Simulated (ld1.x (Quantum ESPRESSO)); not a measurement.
# Configuration tests for In (TM)

| Property | Result |
| --- | --- |
| Element | indium |
| Generator | ld1.x (Quantum ESPRESSO) 7.5 |
| Type | norm-conserving Troullier–Martins (Kleinman–Bylander form) |
| Functional | PBEsol |
| Relativity | scalar-relativistic |
| Frozen core | [Kr] 4d10 |
| Valence charge | 3 |
| Reference configuration | 5s2 5p1 |
| Partial waves | 5s (bound): rc 2.35 bohr; 5d channel at 0.1 Ry: rc 2.85 bohr; 5p (bound): rc 3.05 bohr |
| Local potential | the p channel |
| Core correction | a·sin(br)/r model core inside 1.65 bohr |

Energies are relative to the spin-unpolarised reference configuration 5s2 5p1; without spin polarisation the order of configurations can differ from experiment.

```
valence configuration  charge  ΔE all-electron (eV)  error AE − PS (meV)
              5s2 5p0      +1                 5.361                  -13
              5s1 5p0      +2                24.638                 -201
            5s2 5p0.5    +0.5                 1.941                 -2.2
              5s1 5p2       0                 5.877                  -19
              5s1 5p1      +1                12.014                  -53
              5s0 5p3       0                12.013                  -79
            5s2 5p1.3    -0.3                -0.531                 -0.1
```

Note: ghost state, extra bound levels that the all-electron valence spectrum of the same l lacks: d at -1859.7 eV. A true bound ghost makes a file unfit for plane-wave use.

Time and hardware: the calculation behind this took 1.9 s (wall time) on one thread (processor not recorded).
